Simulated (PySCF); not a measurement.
# Bond curve of TlAt

Set-up: Tl cc-pVDZ-PP with ECP60, At cc-pVDZ-PP with ECP60; scalar-relativistic core potentials (PySCF 2.14). Energies in eV from Tl + At in their ground configurations at the same level. State: ¹Σ⁺ (singlet), closed shell.

All columns are PBE. A positive dipole means Tl(−)At(+).

```json
{"R (Å)": "2.535", "E (eV)": "-2.573", "μ (D)": "-1.48", "Mulliken charge on Tl (basis-dependent)": "0.20", "HOMO (eV)": "-5.58", "LUMO (eV)": "-2.11", "Mayer bond order": "1.32", "⟨S²⟩": "0.00"}
{"R (Å)": "2.653", "E (eV)": "-3.071", "μ (D)": "-2.20", "Mulliken charge on Tl (basis-dependent)": "0.24", "HOMO (eV)": "-5.70", "LUMO (eV)": "-2.23", "Mayer bond order": "1.26", "⟨S²⟩": "0.00"}
{"R (Å)": "2.771", "E (eV)": "-3.341", "μ (D)": "-2.91", "Mulliken charge on Tl (basis-dependent)": "0.28", "HOMO (eV)": "-5.77", "LUMO (eV)": "-2.35", "Mayer bond order": "1.20", "⟨S²⟩": "0.00"}
{"R (Å)": "2.860", "E (eV)": "-3.439", "μ (D)": "-3.43", "Mulliken charge on Tl (basis-dependent)": "0.31", "HOMO (eV)": "-5.70", "LUMO (eV)": "-2.44", "Mayer bond order": "1.17", "⟨S²⟩": "0.00"}
{"R (Å)": "2.948", "E (eV)": "-3.473", "μ (D)": "-3.94", "Mulliken charge on Tl (basis-dependent)": "0.33", "HOMO (eV)": "-5.56", "LUMO (eV)": "-2.53", "Mayer bond order": "1.13", "⟨S²⟩": "0.00"}
{"R (Å)": "3.036", "E (eV)": "-3.459", "μ (D)": "-4.44", "Mulliken charge on Tl (basis-dependent)": "0.35", "HOMO (eV)": "-5.43", "LUMO (eV)": "-2.61", "Mayer bond order": "1.10", "⟨S²⟩": "0.00"}
{"R (Å)": "3.154", "E (eV)": "-3.388", "μ (D)": "-5.08", "Mulliken charge on Tl (basis-dependent)": "0.38", "HOMO (eV)": "-5.27", "LUMO (eV)": "-2.73", "Mayer bond order": "1.07", "⟨S²⟩": "0.00"}
{"R (Å)": "3.302", "E (eV)": "-3.244", "μ (D)": "-5.85", "Mulliken charge on Tl (basis-dependent)": "0.40", "HOMO (eV)": "-5.09", "LUMO (eV)": "-2.87", "Mayer bond order": "1.03", "⟨S²⟩": "0.00"}
{"R (Å)": "3.479", "E (eV)": "-3.028", "μ (D)": "-6.72", "Mulliken charge on Tl (basis-dependent)": "0.43", "HOMO (eV)": "-4.90", "LUMO (eV)": "-3.03", "Mayer bond order": "0.99", "⟨S²⟩": "0.00"}
{"R (Å)": "3.715", "E (eV)": "-2.717", "μ (D)": "-7.79", "Mulliken charge on Tl (basis-dependent)": "0.45", "HOMO (eV)": "-4.68", "LUMO (eV)": "-3.22", "Mayer bond order": "0.95", "⟨S²⟩": "0.00"}
```

A fit through these points gives, at Re = 2.962 Å, μ = -4.02 D and dμ/dR = -5.69 D/Å; the reduced mass is 103.7 u.

Problem. How strong is the fundamental in the double-harmonic approximation, I = 42.26·(dμ/dR)²/μred km/mol?

Solution. I = 42.26·(-5.69)²/103.7 = 13.2 km/mol at PBE.

Spin–orbit coupling is left out, which matters for elements this heavy, above all for dissociation energies.
